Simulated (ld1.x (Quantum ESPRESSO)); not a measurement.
Pseudopotential generation for cerium (Ce): RRKJ, LDA (PZ), fully relativistic.

Ce (Z = 58), norm-conserving RRKJ (Kleinman–Bylander form), made with ld1.x (Quantum ESPRESSO) 7.5 (LDA (PZ), fully relativistic). Core [Kr] 4d10 4f1, reference 5s2 5p6 5d1.5 6s1.5 6p0. Waves: 5s (bound): rc 2.30 bohr; 5p (bound): rc 1.65 bohr; 5f channel at 0.2 Ry: rc 2.30 bohr; 5d (bound): rc 2.75 bohr. Local part: the d channel. Core correction: none.

Open shells are filled in proportion to 2j + 1 (rel_dist='average').

Occupied shells without a wave of their own: 6s. They enter only through the test configuration that unscreens the potential.

All-electron outer shells of the reference configuration (LDA (PZ), scalar-relativistic, ld1.x):

| shell | level (eV) | outermost node (bohr) | outermost maximum (bohr) |
| --- | --- | --- | --- |
| 4d | -109.59 | 0.31 | 0.66 |
| 5s | -39.90 | 0.75 | 1.37 |
| 5p | -22.53 | 0.81 | 1.55 |
| 4f | -4.78 | – | 0.71 |
| 6s | -3.62 | 1.82 | 3.72 |
| 5d | -2.69 | 0.92 | 2.20 |
| 6p | -1.27 | 2.17 | 5.03 |

(1) Does the generator finish with these settings?

## Answers

(1) No. ld1.x (Quantum ESPRESSO) 7.5 stopped with "compute_phi: phi has nodes before r_c": the RRKJ expansion in Bessel functions gave a pseudo-wave with a node inside its radius. Before that it printed "This function has    1 nodes for 0 < r <    1.632".

The run behind this lasted 0.21 s of wall time on one thread (processor not recorded).
